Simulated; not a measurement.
(Me2Ga-mu-NH2)3 (C₆H₂₄Ga₃N₃). Total charge 0; singlet. Geometry PBE-D4/def2-SVP; atoms count from 1.

```xyz
36

Ga   -0.620    1.166    1.500
C    -2.447    1.955    1.407
C     0.612    1.495    3.031
N     0.333    1.635   -0.235
Ga   -0.154    0.643   -1.941
C    -2.128    0.392   -2.044
C     0.921    1.448   -3.417
N     0.646   -1.183   -1.530
Ga    0.799   -1.850    0.387
C     0.313   -3.786    0.383
C     2.527   -1.158    1.096
N    -0.748   -0.848    1.244
H    -3.050    1.657    2.290
H    -2.402    3.064    1.409
H    -2.998    1.642    0.498
H     0.167    1.139    3.983
H     0.806    2.581    3.153
H     1.590    0.988    2.906
H     1.352    1.567   -0.092
H     0.171    2.638   -0.414
H    -2.407   -0.109   -2.994
H    -2.659    1.366   -2.018
H    -2.531   -0.222   -1.212
H     0.794    0.880   -4.362
H     2.005    1.467   -3.180
H     0.608    2.493   -3.622
H     1.591   -1.220   -1.940
H     0.109   -1.878   -2.070
H     0.268   -4.195    1.414
H     1.064   -4.387   -0.172
H    -0.675   -3.966   -0.089
H     2.692   -0.086    0.861
H     2.581   -1.263    2.199
H     3.379   -1.728    0.670
H    -0.897   -1.267    2.175
H    -1.613   -1.069    0.728
```

Single mean-field runs in def2-TZVP are fitted with def2-universal-jkfit.

Q: Estimate the Mulliken populations of the heavy atoms from the PBE0/def2-TZVP orbitals of the program.

A: 
```json
{"atom": "Ga1", "charge (e)": "0.36"}
{"atom": "C2", "charge (e)": "-0.54"}
{"atom": "C3", "charge (e)": "-0.54"}
{"atom": "N4", "charge (e)": "-0.56"}
{"atom": "Ga5", "charge (e)": "0.36"}
{"atom": "C6", "charge (e)": "-0.55"}
{"atom": "C7", "charge (e)": "-0.54"}
{"atom": "N8", "charge (e)": "-0.58"}
{"atom": "Ga9", "charge (e)": "0.36"}
{"atom": "C10", "charge (e)": "-0.54"}
{"atom": "C11", "charge (e)": "-0.55"}
{"atom": "N12", "charge (e)": "-0.56"}
```
Mulliken values depend strongly on the basis.

Q: And the Mayer bond orders between heavy atoms (over 0.3)?

A: Ga1–C2 0.99 (1.99 Å); Ga1–C3 0.99 (1.99 Å); Ga1–N4 0.64 (2.03 Å); Ga1–N12 0.64 (2.03 Å); N4–Ga5 0.67 (2.03 Å); Ga5–C6 0.98 (1.99 Å); Ga5–C7 0.99 (2.00 Å); Ga5–N8 0.64 (2.04 Å); N8–Ga9 0.64 (2.04 Å); Ga9–C10 0.99 (2.00 Å); Ga9–C11 0.98 (1.99 Å); Ga9–N12 0.67 (2.03 Å).
